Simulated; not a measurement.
A set of 12 reactions (hydrogenolysis), with CCSD(T)/CBS values in kJ/mol:

```tsv
reaction	ΔE
`CCCC(OC)OC` + H₂ → `CCCCOC` + CH₃OH	-52.4
`[SiH3][SiH]1COC1` + H₂ → `C1OC[SiH2]1` + SiH₄	-17.1
`BS[SiH2]OC` + H₂ → `CO[SiH3]` + `BS`	45.0
`FC[SiH2]CCl` + H₂ → `C[SiH2]CCl` + H–F	-140.5
`C[Si](Cl)(Cl)[GeH3]` + H₂ → `C[SiH](Cl)Cl` + GeH₄	-3.8
`[SiH3][CH]1[GaH][Se]1` + H₂ → `[CH2]1[GaH][Se]1` + SiH₄	-1.4
`CC(O)([SiH3])Cl` + H₂ → `OC([SiH3])Cl` + CH₄	-49.1
`C[Se][InH][F]` + H₂ → `C[Se][InH2]` + H–F	55.0
`CC(O)([SiH3])Cl` + H₂ → `CC([SiH3])Cl` + H₂O	-93.0
`[NH2][GaH][CH2]S` + H₂ → `[CH3][GaH][NH2]` + H₂S	-76.4
`O[CH2][GeH2][OH]` + H₂ → `[OH][GeH3]` + CH₃OH	-37.8
`CC(N)O[SiH3]` + H₂ → `CCO[SiH3]` + NH₃	-57.5
```

Calculated with an electronic-structure code (gas phase, PBE0-D4/def2-TZVP geometries, no zero-point term in ΔE). CBS: MP2 limit from def2 TZ/QZ plus the TZ coupled-cluster correction, frozen cores. This one scheme is used for every species. Functionals use def2-TZVPP. HSE06 is defined as in plane-wave codes. def2 core potentials past Kr. For Ga, Ge, In, Se outer-core shells are correlated without core-valence functions, which leaves a few kJ/mol of doubt a bond. Scalar relativity is left out up to krypton. Each species was taken in one conformer, which may not be the lowest.

**Question.** Give the mean, mean absolute and largest difference (level minus CCSD(T)/CBS, kJ/mol) for: B97M-V, PBE0-D4, r2SCANh-D4, HSE06-D4, ωB97M-V, PBE, BLYP, CAM-B3LYP, LC-ωPBE, CCSD/def2-SVP, MP2/def2-TZVPP, SCS-MP2/def2-TZVPP, HF/CBS(def2), CCSD/CBS(def2). (Estimate.)

**Answer.** The calculation gave: 
| level | mean | mean absolute | largest |
| --- | --- | --- | --- |
| B97M-V | -2.5 | 6.1 | -13.5 |
| PBE0-D4 | 0.4 | 3.9 | 8.2 |
| r2SCANh-D4 | 2.6 | 4.2 | 12.1 |
| HSE06-D4 | 0.2 | 4.0 | 8.2 |
| ωB97M-V | -0.3 | 4.5 | 10.7 |
| PBE | 0.0 | 6.2 | 14.0 |
| BLYP | -6.3 | 13.3 | -21.3 |
| CAM-B3LYP | -8.9 | 11.9 | -20.6 |
| LC-ωPBE | -6.5 | 7.3 | -13.5 |
| CCSD/def2-SVP | -6.9 | 13.7 | -25.1 |
| MP2/def2-TZVPP | 1.3 | 3.2 | -5.3 |
| SCS-MP2/def2-TZVPP | -3.1 | 3.4 | -10.0 |
| HF/CBS(def2) | -23.4 | 24.1 | -38.8 |
| CCSD/CBS(def2) | -5.3 | 5.3 | -6.7 |

The largest T1 diagnostic in the set is 0.015, for `BS` (customary mark 0.02).

CCSD(T)/CBS is a level of theory with its own doubt, and the functionals carry their triple-zeta basis error, so these figures describe this set and don't rank the functionals.

Wall-clock times of runs on species here (2 to 22 atoms): PBE0-D4/def2-TZVPP single point (33 runs), 0.05 to 14 s each on 2 to 4 threads, plus one NVIDIA H100 GPU for 2 of the runs; CCSD(T)/def2-SVP single point (33 runs), 0.1 to 25 s each on 2 to 4 threads, plus one NVIDIA H100 GPU for 2 of the runs; wB97M-V/def2-TZVPP single point (33 runs), 0.15 to 40 s each on 2 to 4 threads, plus one NVIDIA H100 GPU for 2 of the runs; PBE0-D4/def2-TZVP vibrational analysis (31 runs), 0.15 s to 7.5 min each on 2 to 4 threads. They ran on various AMD EPYC, Arm Neoverse and Intel Xeon processors (where recorded). Some hosts and some GPUs were shared, so the times are rough. The program was a development build.
